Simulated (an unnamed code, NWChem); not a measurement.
## Ligand exchange: InH2(OH) + SiH(CH3)(SiH3)2 → SiH3(InH2) + SiH(CH3)(OH)(SiH3)

Species: InH2(OH), singlet; SiH(CH3)(SiH3)2, singlet; SiH3(InH2), singlet; SiH(CH3)(OH)(SiH3), singlet. The partners trade OH for SiH3: In–OH and Si–SiH3 bonds give way to In–SiH3 and Si–OH.

Shapes, held fixed at every level: PBE0-D4/def2-TZVP. Flexible molecules stand in one conformer, not always the lowest. Programs: the unnamed code. Electronic energies: no zero-point or thermal term.

(1) Estimate ΔE of this reaction.

Answers

(1) The highest level, CCSD(T)/def2-TZVPP, gives ΔE = -66.0 kJ/mol; the levels span -86.3 to -56.2. The column of differences is taken from that level and isn't an error. No measured value is set beside it here. For atoms past krypton def2 sets carry core potentials with scalar relativity. Correlated rows may include outer-core shells of In, which these sets cover unevenly.

| level | kind | ΔE (kJ/mol) | less CCSD(T)/def2-TZVPP |
| --- | --- | --- | --- |
| HF/def2-SVP | Hartree–Fock | -86.3 | -20.3 |
| SPW92/def2-TZVPP | LDA | -63.3 | +2.7 |
| wB97M-V/def2-TZVPP | range-separated hybrid | -72.3 | -6.3 |
| MP2/def2-SVP | perturbation theory | -56.2 | +9.8 |
| MP2/def2-TZVPP | perturbation theory | -67.0 | -1.0 |
| CCSD(T)/def2-SVP | coupled cluster or CI | -58.3 | +7.7 |
| CCSD/def2-SVP | coupled cluster or CI | -62.4 | +3.6 |
| CCSD(T)/def2-TZVPP | coupled cluster or CI | -66.0 | 0.0 |

The unnamed code was a development build.
